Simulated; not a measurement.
# Ligand exchange: BrF + SiH(CH3)Br2 → CH3F + SiHBr3

Species: BrF (bromine fluoride), singlet; SiH(CH3)Br2, singlet; CH3F (fluoromethane) `CF`, singlet; SiHBr3 `Br[SiH](Br)Br`, singlet. The partners trade Br for CH3: F–Br and Si–CH3 bonds give way to F–CH3 and Si–Br.

Shapes, held fixed at every level: PBE0-D4/def2-TZVP. Programs: an electronic-structure code. The zero-point and thermal change to 298 K, harmonic and unscaled (PBE0-D4/def2-TZVP), is +5.6 kJ/mol.

| level | kind | ΔH(298 K) (kJ/mol) | less CCSD(T)/def2-TZVPP | core time (sum over the molecules) |
| --- | --- | --- | --- | --- |
| SPW92/def2-TZVPP | LDA | -209.3 | +7.6 | 13 s |
| r2SCAN-D4/def2-TZVPP | meta-GGA | -216.5 | +0.4 | 51 s |
| B3LYP-D4/def2-TZVPP | global hybrid | -209.7 | +7.2 | 60 s |
| r2SCAN0-D4/def2-TZVPP | global hybrid | -227.3 | -10.4 | 74 s |
| CCSD/def2-SVP | coupled cluster or CI | -231.8 | -14.9 | – |
| CCSD/def2-TZVPP | coupled cluster or CI | -220.7 | -3.8 | – |
| CCSD(T)/def2-TZVPP | coupled cluster or CI | -216.9 | 0.0 | 27 min |

The highest level, CCSD(T)/def2-TZVPP, gives ΔH(298 K) = -216.9 kJ/mol; the levels span -231.8 to -209.3. The column of differences is taken from that level and isn't an error. No measured value is set beside it here. Relativity is left out for Br. Outer-core shells of Br are correlated, in sets that cover them unevenly. Core time is wall time times threads, on shared x86 and Arm servers, and rough.

Timing: 28 timed runs behind this (inputs of 2 to 8 atoms) took 0.25 s to 5.3 min of wall time each (median 2.5 s), on 2 to 4 threads of AMD EPYC 7R13 or Intel Xeon Platinum 8488C (where recorded). Of these: r2SCAN-D4/def2-TZVPP single point (4 runs), 0.9 to 8.5 s each; PBE0-D4/def2-TZVP vibrational analysis (4 runs), 7 s to 4.1 min each. This isn't a like-for-like benchmark. Some hosts were shared with other jobs. The program was a development build.
